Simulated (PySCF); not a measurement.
A side-by-side comparison of computed properties.

First species: C6H4F2O2.
SMILES: `O=C1C=C(C(F)F)C(=O)C1`

Second species: C6H4O2S.
Geometry (GFN2-xTB, Å), atoms numbered from 1 in this order:
```
atom  x, y, z in Å
O1     3.0771   -0.2417   -0.2728
C2     2.1581    0.4974   -0.0318
C3     0.7432    0.0840   -0.0329
C4     0.4343   -1.2072   -0.3205
O5    -0.7982   -1.7021   -0.3528
C6    -1.8162   -0.8561   -0.0803
C7    -1.6402    0.4423    0.2179
C8    -0.3226    1.0205    0.2652
S9    -0.0855    2.6077    0.6272
H10    2.3057    1.5614    0.2129
H11    1.2014   -1.9365   -0.5477
H12   -2.7764   -1.3467   -0.1307
H13   -2.4851    1.0774    0.4284
```

Levels: PBE0/def2-SVPD for dipole moment, HOMO energy, LUMO energy, HOMO–LUMO gap, static isotropic polarisability and electronic spatial extent ⟨r²⟩ about the centre of nuclear charge; TDDFT PBE0/def2-SVPD for lowest singlet excitation; TDA PBE0/def2-SVPD for lowest triplet excitation (Tamm–Dancoff); GFN2-xTB for rotational constant A and rotational constant C. Geometries: GFN2-xTB. Each structure is a single optimised conformer of the isolated species, non-relativistic unless stated; the electronic structure was computed with PySCF and density fitting.

The conformers computed, where there is a choice (atom-mapped SMILES and torsion angles):
- `[O:1]=[C:2]1[CH:3]=[C:4]([CH:5]([F:6])[F:7])[C:8](=[O:9])[CH2:10]1`: C3–C4–C5–F6 76°
- `[O:1]=[CH:2][c:3]1[cH:4][o:5][cH:6][cH:7][c:8]1=[S:9]`: O1–C2–C3–C4 0°

| property | column X | column Y |
| --- | --- | --- |
| dipole moment | 0.51 D | 4.78 D |
| HOMO energy | -7.98 eV | -6.44 eV |
| LUMO energy | -3.39 eV | -2.57 eV |
| HOMO–LUMO gap | 4.59 eV | 3.87 eV |
| lowest singlet excitation | 2.89 eV | 2.38 eV |
| lowest triplet excitation (Tamm–Dancoff) | 2.47 eV | 2.02 eV |
| static isotropic polarisability | 75.3 au | 100.6 au |
| electronic spatial extent ⟨r²⟩ about the centre of nuclear charge | 1449 bohr² | 1323 bohr² |
| rotational constant A | 2.129 GHz | 1.616 GHz |
| rotational constant C | 0.743 GHz | 0.798 GHz |

Problem. Which column belongs to which species?

Solution. Column X is the first species and column Y the second. The first has 14 atoms and 74 electrons, the second 13 and 72.

Problem. How does each property change from the first species to the second?

Solution. dipole moment +4.27 D; HOMO energy +1.54 eV; LUMO energy +0.82 eV; HOMO–LUMO gap -0.72 eV; lowest singlet excitation -0.51 eV; lowest triplet excitation (Tamm–Dancoff) -0.45 eV; static isotropic polarisability +25.3 au; electronic spatial extent ⟨r²⟩ about the centre of nuclear charge -126 bohr²; rotational constant A -0.513 GHz; rotational constant C +0.055 GHz.

On the first: The dipole equals about 1.7 × 10⁻³⁰ C·m (1 D = 3.33564 × 10⁻³⁰ C·m). The 6 singlets span 2.89 to 6.07 eV, and their oscillator strengths add up to 0.33.

On the second: The 6 singlets span 2.38 to 4.40 eV, and their oscillator strengths add up to 0.32. The dipole matches unit charges of opposite sign 0.99 Å apart (1 e·Å = 4.8032 D).

Cost: of two timed runs behind this (TDDFT PBE0/def2-SVPD; inputs of 13 to 14 atoms), the shorter took 25 s of wall time and the longer 53 s, on one thread of Arm Neoverse V2 or Intel Xeon 6975P-C. The hosts were shared with other jobs, which can slow a run.
